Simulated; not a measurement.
C2H8OSi, singlet: a nudged elastic band.

in.yaml

```yaml
crystal:
  periodic: [false, false, false]
  atoms:
    - {symbol: Si, position_ang: [-0.199841, 0.667384, 0.031814]}
    - {symbol: O, position_ang: [0.233281, -0.915916, 0.154636]}
    - {symbol: C, position_ang: [0.189024, -1.618784, 1.372153]}
    - {symbol: H, position_ang: [-0.827529, -1.650495, 1.782582]}
    - {symbol: H, position_ang: [0.651820, 1.495339, 0.936677]}
    - {symbol: H, position_ang: [-1.615023, 0.839533, 0.476018]}
    - {symbol: C, position_ang: [0.016109, 1.168990, -1.741048]}
    - {symbol: H, position_ang: [0.851542, -1.168914, 2.121431]}
    - {symbol: H, position_ang: [0.519377, -2.643307, 1.190956]}
    - {symbol: H, position_ang: [-0.256771, 2.218882, -1.875759]}
    - {symbol: H, position_ang: [-0.616689, 0.564607, -2.394452]}
    - {symbol: H, position_ang: [1.054499, 1.042683, -2.054907]}
basis:
  gaussian: {orbitals: def2-SVP}
hamiltonian: {xc: pbe0, dispersion: d4}
neb:
  images: 5
  climbing: true
  max_iterations: 40
  initial_path: idpp
  final_atoms:
    - {symbol: Si, position_ang: [-0.893874, 0.937727, 0.215589]}
    - {symbol: O, position_ang: [1.262319, -1.590228, 0.096308]}
    - {symbol: C, position_ang: [1.231229, -1.973391, 1.229427]}
    - {symbol: H, position_ang: [-1.561326, -0.362080, 0.500357]}
    - {symbol: H, position_ang: [0.224626, 1.103952, 1.184488]}
    - {symbol: H, position_ang: [-1.884026, 2.016947, 0.492495]}
    - {symbol: C, position_ang: [-0.295236, 1.033175, -1.550069]}
    - {symbol: H, position_ang: [0.611227, -1.473693, 1.999161]}
    - {symbol: H, position_ang: [1.821874, -2.848232, 1.565475]}
    - {symbol: H, position_ang: [0.185011, 1.994819, -1.744762]}
    - {symbol: H, position_ang: [-1.128702, 0.923365, -2.247775]}
    - {symbol: H, position_ang: [0.426678, 0.237638, -1.740593]}
```

Command:

```bash
dft run in.yaml --threads 4 --pin off --events-out ev --progress --plain --max-ram 9574MiB
```

Output of the program:

```
Functional definition: PBE0
  name "PBE0"
  cite "Adamo & Barone, J. Chem. Phys. 110, 6158 (1999) doi:10.1063/1.478522"
  cite "Perdew, Burke & Ernzerhof, Phys. Rev. Lett. 77, 3865 (1996) doi:10.1103/PhysRevLett.77.3865"
  parent pbe
  parameter a = 0.25
  parameter kappa = 0.804
  parameter beta = 0.06672455060314922
  exchange = (1 - a)*pbe_x(kappa = kappa, mu = beta*pi^2/3) + a*exact_x
  correlation = pbe_c(beta = beta)
1076 factors; integrals over basis functions are off by at most 3.8e-4 eV
mean field evaluation 1: about -12109.4705 eV, gradient 5.5e1 eV
mean field evaluation 2: about -12105.5584 eV, gradient 7.0e1 eV
mean field evaluation 4: about -12116.0767 eV, gradient 2.5e0 eV
mean field evaluation 8: about -12116.1027 eV, gradient 7.9e-2 eV
mean field -12116.10270254 eV, -445.2585617290 hartree, gradient 2.3e-5 eV, S^2 0.000000; 0 other end points of the search recorded, 0 dependent functions left out
the calculation of the forces begins
reference -12116.10273160 eV, -445.2585627968 hartree; 21, 21 occupied and 79, 79 virtual orbitals, 1076 factors
1074 factors; integrals over basis functions are off by at most 8.8e-4 eV
mean field evaluation 16: about -12108.6667 eV, gradient 5.0e1 eV
mean field -12114.29361954 eV, -445.1920791548 hartree, gradient 2.0e-5 eV, S^2 0.000000; 0 other end points of the search recorded, 0 dependent functions left out
the calculation of the forces begins
reference -12114.29364789 eV, -445.1920801969 hartree; 21, 21 occupied and 79, 79 virtual orbitals, 1074 factors
WARN: NEB end point (image 0): max|allowed force component| = 7.116e-1 eV/Å (the criterion of neb.relax_end_points is 1.000e-2). That is over neb.f_tol: it is no minimum, so the barrier can be far off. Relax it first
WARN: NEB end point (image 6): max|allowed force component| = 2.891e-1 eV/Å (the criterion of neb.relax_end_points is 1.000e-2). That is over neb.f_tol: it is no minimum, so the barrier can be far off. Relax it first
1076 factors; integrals over basis functions are off by at most 1.1e-3 eV
mean field evaluation 32: about -12094.5904 eV, gradient 9.3e1 eV
mean field -12113.97841474 eV, -445.1804955921 hartree, gradient 1.1e-5 eV, S^2 0.000000; 0 other end points of the search recorded, 0 dependent functions left out
the calculation of the forces begins
reference -12113.97844346 eV, -445.1804966475 hartree; 21, 21 occupied and 79, 79 virtual orbitals, 1076 factors
1076 factors; integrals over basis functions are off by at most 5.7e-4 eV
mean field -12111.00907399 eV, -445.0713743325 hartree, gradient 1.5e-5 eV, S^2 0.000000; 0 other end points of the search recorded, 0 dependent functions left out
the calculation of the forces begins
reference -12111.00910289 eV, -445.0713753945 hartree; 21, 21 occupied and 79, 79 virtual orbitals, 1076 factors
1076 factors; integrals over basis functions are off by at most 6.0e-4 eV
mean field evaluation 64: about -12104.9458 eV, gradient 5.2e1 eV
mean field -12110.94521162 eV, -445.0690274336 hartree, gradient 1.0e-5 eV, S^2 0.000000; 0 other end points of the search recorded, 0 dependent functions left out
the calculation of the forces begins
reference -12110.94524103 eV, -445.0690285142 hartree; 21, 21 occupied and 79, 79 virtual orbitals, 1076 factors
1076 factors; integrals over basis functions are off by at most 8.4e-4 eV
mean field evaluation 96: about -12112.4829 eV, gradient 3.6e-5 eV
mean field -12112.48290806 eV, -445.1255367353 hartree, gradient 3.6e-5 eV, S^2 0.000000; 0 other end points of the search recorded, 0 dependent functions left out
the calculation of the forces begins
reference -12112.48293689 eV, -445.1255377950 hartree; 21, 21 occupied and 79, 79 virtual orbitals, 1076 factors
1077 factors; integrals over basis functions are off by at most 9.3e-4 eV
mean field -12113.77166702 eV, -445.1728977537 hartree, gradient 1.3e-5 eV, S^2 0.000000; 0 other end points of the search recorded, 0 dependent functions left out
the calculation of the forces begins
reference -12113.77169549 eV, -445.1728988000 hartree; 21, 21 occupied and 79, 79 virtual orbitals, 1077 factors
NEB iter   1: max|band force component| = 4.956e0 eV/Å  barrier→ = 5.1326 eV  barrier← = 3.3088 eV  Δτ_max = 0.2000 Å  (181 SCF iters)
NEB iter   2: max|band force component| = 3.216e0 eV/Å  barrier→ = 4.0354 eV  barrier← = 2.2116 eV  Δτ_max = 0.2000 Å  (159 SCF iters)
NEB iter   3: max|band force component| = 1.136e1 eV/Å  barrier→ = 3.8780 eV  barrier← = 2.0542 eV  Δτ_max = 0.1012 Å  (151 SCF iters)
NEB iter   4: max|band force component| = 3.143e0 eV/Å  barrier→ = 3.0426 eV  barrier← = 1.2187 eV  Δτ_max = 0.1985 Å  (141 SCF iters)
NEB iter   5: max|band force component| = 2.536e0 eV/Å  barrier→ = 2.8768 eV  barrier← = 1.0529 eV  Δτ_max = 0.1008 Å  (140 SCF iters)
NEB iter   6: max|band force component| = 3.204e0 eV/Å  barrier→ = 2.8618 eV  barrier← = 1.0380 eV  Δτ_max = 0.0510 Å  (140 SCF iters)
NEB iter   7: max|band force component| = 1.845e0 eV/Å  barrier→ = 2.7675 eV  barrier← = 0.9437 eV  Δτ_max = 0.0504 Å  (135 SCF iters)
NEB iter   8: max|band force component| = 7.138e-1 eV/Å  barrier→ = 2.6781 eV  barrier← = 0.8543 eV  Δτ_max = 0.1017 Å  (139 SCF iters)
NEB iter   9: max|band force component| = 9.009e0 eV/Å  barrier→ = 2.7094 eV  barrier← = 0.8856 eV  Δτ_max = 0.0501 Å  (139 SCF iters)
NEB iter  10: max|band force component| = 9.943e-1 eV/Å  barrier→ = 2.6010 eV  barrier← = 0.7772 eV  Δτ_max = 0.1002 Å  (134 SCF iters)
NEB iter  11: max|band force component| = 9.082e-1 eV/Å  barrier→ = 2.4555 eV  barrier← = 0.6317 eV  Δτ_max = 0.1011 Å  (136 SCF iters)
NEB iter  12: max|band force component| = 3.609e0 eV/Å  barrier→ = 2.4400 eV  barrier← = 0.6162 eV  Δτ_max = 0.0504 Å  (138 SCF iters)
NEB iter  13: max|band force component| = 1.524e0 eV/Å  barrier→ = 2.4079 eV  barrier← = 0.5841 eV  Δτ_max = 0.1010 Å  (139 SCF iters)
NEB iter  14: max|band force component| = 1.221e0 eV/Å  barrier→ = 2.4138 eV  barrier← = 0.5900 eV  Δτ_max = 0.1010 Å  (137 SCF iters)
NEB iter  15: max|band force component| = 1.025e0 eV/Å  barrier→ = 2.3549 eV  barrier← = 0.5311 eV  Δτ_max = 0.1005 Å  (137 SCF iters)
NEB iter  16: max|band force component| = 5.008e-1 eV/Å  barrier→ = 2.3620 eV  barrier← = 0.5382 eV  CI = image 3  Δτ_max = 0.2000 Å  (137 SCF iters)
NEB iter  17: max|band force component| = 1.702e0 eV/Å  barrier→ = 2.7198 eV  barrier← = 0.8960 eV  CI = image 3  Δτ_max = 0.1004 Å  (142 SCF iters)
NEB iter  18: max|band force component| = 1.592e0 eV/Å  barrier→ = 2.8417 eV  barrier← = 1.0179 eV  CI = image 3  Δτ_max = 0.0502 Å  (136 SCF iters)
NEB iter  19: max|band force component| = 1.639e0 eV/Å  barrier→ = 2.9010 eV  barrier← = 1.0771 eV  CI = image 3  Δτ_max = 0.1021 Å  (132 SCF iters)
NEB iter  20: max|band force component| = 1.686e0 eV/Å  barrier→ = 3.0026 eV  barrier← = 1.1788 eV  CI = image 3  Δτ_max = 0.0501 Å  (136 SCF iters)
NEB iter  21: max|band force component| = 1.661e0 eV/Å  barrier→ = 3.0723 eV  barrier← = 1.2485 eV  CI = image 3  Δτ_max = 0.1016 Å  (135 SCF iters)
NEB iter  22: max|band force component| = 1.439e0 eV/Å  barrier→ = 3.2034 eV  barrier← = 1.3796 eV  CI = image 3  Δτ_max = 0.1011 Å  (139 SCF iters)
NEB iter  23: max|band force component| = 1.155e0 eV/Å  barrier→ = 3.2956 eV  barrier← = 1.4718 eV  CI = image 3  Δτ_max = 0.0941 Å  (138 SCF iters)
NEB iter  24: max|band force component| = 1.647e0 eV/Å  barrier→ = 3.2958 eV  barrier← = 1.4720 eV  CI = image 3  Δτ_max = 0.0485 Å  (136 SCF iters)
NEB iter  25: max|band force component| = 9.386e-1 eV/Å  barrier→ = 3.2876 eV  barrier← = 1.4638 eV  CI = image 3  Δτ_max = 0.0242 Å  (127 SCF iters)
NEB iter  26: max|band force component| = 3.719e-1 eV/Å  barrier→ = 3.2812 eV  barrier← = 1.4574 eV  CI = image 3  Δτ_max = 0.0481 Å  (134 SCF iters)
NEB iter  27: max|band force component| = 2.243e-1 eV/Å  barrier→ = 3.2749 eV  barrier← = 1.4511 eV  CI = image 3  Δτ_max = 0.0482 Å  (131 SCF iters)
NEB iter  28: max|band force component| = 1.418e-1 eV/Å  barrier→ = 3.2722 eV  barrier← = 1.4484 eV  CI = image 3  Δτ_max = 0.0481 Å  (129 SCF iters)
NEB iter  29: max|band force component| = 8.181e-1 eV/Å  barrier→ = 3.2705 eV  barrier← = 1.4467 eV  CI = image 3  Δτ_max = 0.0241 Å  (131 SCF iters)
NEB iter  30: max|band force component| = 2.728e-1 eV/Å  barrier→ = 3.2694 eV  barrier← = 1.4456 eV  CI = image 3  Δτ_max = 0.0481 Å  (128 SCF iters)
NEB iter  31: max|band force component| = 4.922e-1 eV/Å  barrier→ = 3.2674 eV  barrier← = 1.4436 eV  CI = image 3  Δτ_max = 0.0240 Å  (130 SCF iters)
NEB iter  32: max|band force component| = 1.044e-1 eV/Å  barrier→ = 3.2663 eV  barrier← = 1.4425 eV  CI = image 3  Δτ_max = 0.0481 Å  (132 SCF iters)
NEB iter  33: max|band force component| = 7.853e-2 eV/Å  barrier→ = 3.2643 eV  barrier← = 1.4405 eV  CI = image 3  Δτ_max = 0.0480 Å  (128 SCF iters)
NEB iter  34: max|band force component| = 3.339e-1 eV/Å  barrier→ = 3.2621 eV  barrier← = 1.4383 eV  CI = image 3  Δτ_max = 0.0240 Å  (128 SCF iters)
NEB iter  35: max|band force component| = 3.551e-1 eV/Å  barrier→ = 3.2609 eV  barrier← = 1.4370 eV  CI = image 3  Δτ_max = 0.0120 Å  (130 SCF iters)
NEB iter  36: max|band force component| = 3.531e-1 eV/Å  barrier→ = 3.2602 eV  barrier← = 1.4364 eV  CI = image 3  Δτ_max = 0.0120 Å  (124 SCF iters)
NEB iter  37: max|band force component| = 7.541e-2 eV/Å  barrier→ = 3.2595 eV  barrier← = 1.4357 eV  CI = image 3  Δτ_max = 0.0240 Å  (122 SCF iters)
NEB iter  38: max|band force component| = 6.877e-2 eV/Å  barrier→ = 3.2582 eV  barrier← = 1.4344 eV  CI = image 3  Δτ_max = 0.0240 Å  (132 SCF iters)
NEB iter  39: max|band force component| = 6.231e-2 eV/Å  barrier→ = 3.2568 eV  barrier← = 1.4330 eV  CI = image 3  Δτ_max = 0.0241 Å  (131 SCF iters)
NEB iter  40: max|band force component| = 6.211e-2 eV/Å  barrier→ = 3.2554 eV  barrier← = 1.4316 eV  CI = image 3  Δτ_max = 0.0241 Å  (128 SCF iters)
Error: NEB band did not converge after 40 iterations: max|band force component| = 6.21e-2 eV/Å (threshold 5.0e-2); raise `neb.max_iterations` in a new run, which can start from the last band evaluated (`neb.initial_path`, with `crystal.atoms` and `neb.final_atoms` set to its first and last images), add images, or start from endpoints closer to local minima. Where this run's directory can be resumed (`checkpoint.write`), a resume goes on for up to `neb.max_iterations` more; to start a new run from the last band, take its images' positions from the `neb_iteration` event of iteration 40 (`data.images[].positions_ang`), in the event stream of the run that computed that iteration (not this run's, if it was resumed behind it). With `checkpoint.write`, `steps/00-neb/state/checkpoint.json` in the run directory holds the last saved band, under `neb.evaluated.images[].positions_ang` (a band under a hybrid functional on support functions is neither saved nor resumed: `neb.initial_path` says where its path is): check the last entry of `neb.iterations` there, which is earlier than 40 if that iteration was not saved or its write failed. If the band's step has no `state` directory and holds `state.next`, a write was cut short, and the file is under `state.next` instead (behind a loss of power it can be under `state.prev`)
a run's events are kept only if it was started with --events-out <file>, and are in that file

[the SCF lines of later steps are left out]
```

The run took about 3.9 min on 4 CPU threads of an Arm Neoverse V1 (shared host).


The run did not converge within its limit.